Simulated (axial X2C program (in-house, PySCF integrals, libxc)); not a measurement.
# Spin–orbit effects along a row: molecules with Fr, PBE0

Calculated with an in-house all-electron X2C program for linear molecules (integrals from PySCF), spin-free (one-electron X2C) or two-component (2c: spin–orbit coupling with atomic mean-field Coulomb and Gaunt terms, which also bring small scalar terms), in Dyall basis sets with cores contracted in-house; open shells are unrestricted.

Basis sets: B dyall-v3z, C dyall-v3z, Fr dyall-cv3z, Li dyall-cv3z, N dyall-av3z, O dyall-av3z.

```json
{"molecule": "LiFr", "spin-free state": "M_S = 0, Λ = 0", "Re (Å)": "3.729", "ωe (cm⁻¹)": "179.4", "De (eV)": "0.59", "2c state": "Ω = 0", "Re 2c (Å)": "3.717", "ωe 2c (cm⁻¹)": "180.6", "De 2c (eV)": "0.59"}
{"molecule": "FrB", "spin-free state": "M_S = 1, Λ = 1", "Re (Å)": "3.135", "ωe (cm⁻¹)": "229.9", "De (eV)": "0.91", "2c state": "Ω = 2", "Re 2c (Å)": "3.131", "ωe 2c (cm⁻¹)": "230.4", "De 2c (eV)": "0.90"}
{"molecule": "FrC", "spin-free state": "?", "Re (Å)": "?", "ωe (cm⁻¹)": "?", "De (eV)": "?", "2c state": "?", "Re 2c (Å)": "?", "ωe 2c (cm⁻¹)": "?", "De 2c (eV)": "?"}
{"molecule": "FrN", "spin-free state": "M_S = 1, Λ = 0", "Re (Å)": "2.789", "ωe (cm⁻¹)": "258.4", "De (eV)": "1.06", "2c state": "Ω = 1", "Re 2c (Å)": "2.777", "ωe 2c (cm⁻¹)": "261.6", "De 2c (eV)": "1.07"}
{"molecule": "FrO", "spin-free state": "M_S = 1/2, Λ = 0", "Re (Å)": "2.345", "ωe (cm⁻¹)": "349.5", "De (eV)": "2.95", "2c state": "Ω = 1/2", "Re 2c (Å)": "2.334", "ωe 2c (cm⁻¹)": "352.7", "De 2c (eV)": "2.97"}
```

Q: Estimate the 2c Re and ωe of FrC as the mean of its neighbours in the table.

A: Re ≈ 2.954 Å, ωe ≈ 246.0 cm⁻¹. The PBE0 runs give the row below, so the estimate misses by 0.187 Å and -57.4 cm⁻¹.

| molecule | spin-free state | Re (Å) | ωe (cm⁻¹) | De (eV) | 2c state | Re 2c (Å) | ωe 2c (cm⁻¹) | De 2c (eV) |
| --- | --- | --- | --- | --- | --- | --- | --- | --- |
| FrC | M_S = 3/2, Λ = 0 | 2.777 | 301.2 | 2.25 | Ω = 3/2 | 2.767 | 303.4 | 2.26 |

Each entry is the lowest single determinant of a limited PBE0 search at one distance. De goes to single-determinant-based atoms at the same level (for ions the charge split of lowest energy) and is withheld (n/a) where an atom does not fit its ground term or J level. Main or longest-lived isotopes. One determinant is a doubtful description, or other states lie close, for FrB, FrC, FrN, FrO; these need not be ground states, and all values refer to the states named. Some open-shell Ω = 0 determinants are out of reach, so the Ω given for FrB, FrN need not be the lowest component. With several unpaired electrons the Ω given is that of one determinant, not necessarily of the lowest component. Some light 2c atoms are not at their ground J level, so De misses part of their lowering (0.04 eV or less). The functionals have no current term, which raises determinants with orbital currents. Where the atoms have a lower orbital projection than the molecule, De at mean-field level may be about a tenth of an eV too small.

Run times: 10 timed runs behind this (inputs of 2 atoms) took 3.6 to 14 s of wall time each (median 8.3 s), on one thread of Arm Neoverse V1 or Arm Neoverse V2. The hosts were shared with other jobs.
